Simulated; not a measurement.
Reactions of `[CH3][Al]([CH3])[CH2]O`.

Computed with an electronic-structure code on PBE0-D4/def2-TZVP structures; ΔE is electronic, products minus reactants. CBS: MP2 limit from def2 TZ/QZ plus the TZ coupled-cluster correction, frozen cores. This one scheme is used for every species. No spin–orbit coupling; open shells (•) take unrestricted orbitals. One conformer a species, not always the lowest. Close contacts that the SMILES don't draw, and that count in the energies: Cl···Al 2.50 Å in `[CH3][Al]([CH3])[CH2]Cl`.

**Question.** Order these by ΔE at CCSD(T)/CBS, lowest first. (Estimate.)
A. `[CH3][Al]([CH3])[CH2]O` + HCl → `[CH3][Al]([CH3])[CH2]Cl` + H₂O
B. `[CH3][Al]([CH3])[CH2]O` + `N[SiH](N)[SiH3]` → `[CH3][Al]([SiH3])[CH2]O` + `C[SiH](N)N`
C. `[CH3][Al]([CH3])[CH2]O` → `[CH2][Al]([CH3])[CH3]`• + `[OH]`•
D. `[CH3][Al]([CH3])[CH2]O` + ethylene → `C=[CH][Al]([CH3])[CH3]` + CH₃OH
E. `[CH3][Al]([CH3])[CH2]O` + H–F → `OCF` + `[CH3][AlH][CH3]`
F. `[CH3][Al]([CH3])[CH2]O` + `[CH3][AlH][SiH3]` → `[CH3][Al]([SiH3])[CH2]O` + `[CH3][AlH][CH3]`
G. `[CH3][Al]([CH3])[CH2]O` → `[CH2]` (triplet) + `[CH3][Al]([CH3])[OH]`
H. `[CH3][Al]([CH3])[CH2]O` + H–F → `[CH3][Al]([F])[CH2]O` + CH₄

**Answer.** H (-199.3 kJ/mol), A (-71.0 kJ/mol), D (-33.3 kJ/mol), B (-25.1 kJ/mol), F (-7.2 kJ/mol), E (+23.8 kJ/mol), G (+206.9 kJ/mol), C (+361.6 kJ/mol).

Largest T1 diagnostic: 0.011, for `N[SiH](N)[SiH3]`.

Wall times of runs on species here (2 to 14 atoms): PBE0-D4/def2-TZVP relaxation (20 runs), 0.65 s to 2.2 min each; PBE0-D4/def2-TZVP vibrational analysis (17 runs), 0.8 s to 4.7 min each. They ran on 2 to 4 threads of various AMD EPYC, Arm Neoverse and Intel Xeon processors (where recorded). Some hosts were shared, and the program was a development build.
